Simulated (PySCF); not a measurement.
Isomers of C5H8O2S, mass 132.025 u with the commonest isotopes. Method: PBE0-D3(BJ)/def2-SVP geometry optimisation, gas phase (PySCF). One conformer each, none proved a minimum here; rigid rotors.

Question: Order these by radius of gyration √(Σ m r²/M), largest first.
A. `[O:1]=[S:2]1(=[O:3])[CH:4]=[CH:5][CH2:6][CH2:7][CH2:8]1` with O1–S2–C4–C5 -132°, C4–C5–C6–C7 -12°, C5–C6–C7–C8 48°, C6–C7–C8–S2 -68°
B. `[CH2:1]=[C:2]=[CH:3][CH2:4][S:5]([CH3:6])(=[O:7])=[O:8]` with C2–C3–C4–S5 -116°, C3–C4–S5–C6 67°
C. `[CH2:1]=[CH:2]/[CH:3]=[CH:4]/[S:5]([CH3:6])(=[O:7])=[O:8]` with C1–C2–C3–C4 -179°, C3–C4–S5–C6 115°
D. `[CH3:1][C:2]#[C:3][CH2:4][S:5]([CH3:6])(=[O:7])=[O:8]` with C3–C4–S5–C6 60°
E. `[CH3:1][O:2][C:3]1=[CH:4][CH2:5][CH2:6][S@@:7]1=[O:8]` with C1–O2–C3–C4 154°, C3–C4–C5–C6 18°, C4–C5–C6–S7 -30°, C5–C6–S7–O8 137°, O2–C3–S7–C6 170°

Answer: C (2.249 Å), D (2.203 Å), B (2.144 Å), E (1.881 Å), A (1.792 Å).

Question: Order these by dipole moment, smallest first.
A. `[CH2:1]=[C:2]=[CH:3][CH2:4][S:5]([CH3:6])(=[O:7])=[O:8]` with C2–C3–C4–S5 -116°, C3–C4–S5–C6 67°
B. `[CH3:1][C:2]#[C:3][CH2:4][S:5]([CH3:6])(=[O:7])=[O:8]` with C3–C4–S5–C6 60°
C. `[CH3:1][O:2][C:3]1=[CH:4][CH2:5][CH2:6][S@@:7]1=[O:8]` with C1–O2–C3–C4 154°, C3–C4–C5–C6 18°, C4–C5–C6–S7 -30°, C5–C6–S7–O8 137°, O2–C3–S7–C6 170°
D. `[O:1]=[S:2]1(=[O:3])[CH:4]=[CH:5][CH2:6][CH2:7][CH2:8]1` with O1–S2–C4–C5 -132°, C4–C5–C6–C7 -12°, C5–C6–C7–C8 48°, C6–C7–C8–S2 -68°

Answer: C (2.65 D), A (4.70 D), B (4.96 D), D (5.50 D).

Question: Order these by rotational constant A, smallest first.
A. `[O:1]=[S:2]1(=[O:3])[CH:4]=[CH:5][CH2:6][CH2:7][CH2:8]1` with O1–S2–C4–C5 -132°, C4–C5–C6–C7 -12°, C5–C6–C7–C8 48°, C6–C7–C8–S2 -68°
B. `[CH2:1]=[CH:2]/[CH:3]=[CH:4]/[S:5]([CH3:6])(=[O:7])=[O:8]` with C1–C2–C3–C4 -179°, C3–C4–S5–C6 115°
C. `[CH3:1][O:2][C:3]1=[CH:4][CH2:5][CH2:6][S@@:7]1=[O:8]` with C1–O2–C3–C4 154°, C3–C4–C5–C6 18°, C4–C5–C6–S7 -30°, C5–C6–S7–O8 137°, O2–C3–S7–C6 170°
D. `[CH2:1]=[C:2]=[CH:3][CH2:4][S:5]([CH3:6])(=[O:7])=[O:8]` with C2–C3–C4–S5 -116°, C3–C4–S5–C6 67°
E. `[CH3:1][C:2]#[C:3][CH2:4][S:5]([CH3:6])(=[O:7])=[O:8]` with C3–C4–S5–C6 60°

Answer: C (2640 MHz), A (3071 MHz), D (3666 MHz), E (3793 MHz), B (4147 MHz).

```tsv
SMILES	point group	Ia (u·Å²)	Ib (u·Å²)	Ic (u·Å²)	κ	μa (D)	μb (D)	μc (D)
C=C=CCS(C)(=O)=O	C1	137.86	528.38	547.73	-0.98	4.09	2.17	0.82
CC#CCS(C)(=O)=O	C1	133.24	566.14	581.80	-0.98	3.89	0.95	2.93
C=C/C=C/S(C)(=O)=O	C1	121.85	602.58	611.17	-0.99	2.84	1.73	3.45
COC1=CCC[S@@]1=O	C1	191.44	293.30	449.79	-0.21	1.58	2.05	0.56
O=S1(=O)C=CCCC1	C1	164.59	316.11	367.03	-0.74	5.38	0.02	1.14
```

Time and hardware: 5 timed runs behind this (PBE0-D3(BJ)/def2-SVP geometry optimisation; inputs of 16 atoms) took 62 s to 2 min of wall time each (median 1.8 min), on one thread (processor not recorded).
